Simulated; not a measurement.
Results of a calculation; reference values are marked as such.
The aluminium ion Al3+, configuration [Ne]. Code: a radial shooting solver on a logarithmic mesh with Libxc functionals. Model: scalar-relativistic Kohn-Sham, MS2 meta-GGA, spin-polarised, spherical densities, finite nucleus; meta-GGA in the generalised Kohn-Sham scheme; Fermi nuclear charge, rms radius 3.061 fm.

Normalised radial functions P(r) = r R(r), r in bohr:

r,1s,2s,2p
0.005221,0.4488,0.1169,0.0019
0.005747,0.4905,0.1278,0.0023
0.006377,0.5395,0.1405,0.0028
0.007075,0.5930,0.1544,0.0034
0.007788,0.6464,0.1683,0.0041
0.008642,0.7091,0.1846,0.0050
0.009589,0.7768,0.2021,0.0061
0.01056,0.8440,0.2195,0.0073
0.01171,0.9222,0.2397,0.0090
0.01289,0.9992,0.2596,0.0108
0.01431,1.0881,0.2825,0.0131
0.01587,1.1825,0.3067,0.0159
0.01747,1.2744,0.3302,0.0191
0.01939,1.3788,0.3567,0.0232
0.02151,1.4877,0.3842,0.0281
0.02368,1.5916,0.4102,0.0336
0.02628,1.7070,0.4387,0.0407
0.02892,1.8151,0.4650,0.0484
0.03209,1.9324,0.4930,0.0584
0.03561,2.0482,0.5197,0.0702
0.0392,2.1518,0.5426,0.0831
0.04349,2.2583,0.5646,0.0996
0.04788,2.3488,0.5815,0.1173
0.05312,2.4356,0.5947,0.1397
0.05895,2.5073,0.6014,0.1659
0.06489,2.5572,0.6006,0.1937
0.072,2.5904,0.5904,0.2282
0.07989,2.5987,0.5690,0.2678
0.08794,2.5818,0.5379,0.3090
0.09758,2.5347,0.4904,0.3589
0.1074,2.4635,0.4327,0.4101
0.1192,2.3561,0.3543,0.4708
0.1322,2.2181,0.2586,0.5371
0.1456,2.0656,0.1545,0.6033
0.1615,1.8773,0.0255,0.6795
0.1792,1.6709,-0.1183,0.7588
0.1973,1.4703,-0.2618,0.8334
0.2189,1.2493,-0.4252,0.9139
0.241,1.0489,-0.5794,0.9859
0.2674,0.8428,-0.7445,1.0589
0.2967,0.6548,-0.9012,1.1237
0.3266,0.5015,-1.0323,1.1734
0.3624,0.3618,-1.1526,1.2133
0.3989,0.2582,-1.2377,1.2350
0.4426,0.1715,-1.2970,1.2397
0.4911,0.1081,-1.3190,1.2232
0.5406,0.0671,-1.3052,1.1887
0.5998,0.0376,-1.2543,1.1309
0.6656,0.0197,-1.1698,1.0537
0.7326,0.0101,-1.0669,0.9676
0.8129,0.0045,-0.9358,0.8619
0.8948,0.0020,-0.8040,0.7567
0.9929,0.0007,-0.6582,0.6395
1.102,0.0002,-0.5177,0.5241
1.213,0.0001,-0.3993,0.4234
1.346,0.0000,-0.2885,0.3246
1.493,0.0000,-0.1984,0.2390
1.644,0.0000,-0.1337,0.1731
1.824,0.0000,-0.0823,0.1164
2.007,0.0000,-0.0495,0.0769
2.228,0.0000,-0.0266,0.0462

1s: eigenvalue -1553.7 eV, 0 radial nodes, <r> = 0.120 bohr, 90 % of the charge inside 0.214 bohr. 2s: eigenvalue -146.12 eV, 1 radial node at r = 0.165 bohr, <r> = 0.619 bohr, 90 % of the charge inside 0.976 bohr. 2p: eigenvalue -105.00 eV, 0 radial nodes, <r> = 0.597 bohr, 90 % of the charge inside 1.01 bohr.

The run behind this took 0.06 s of wall time on one thread (processor not recorded).
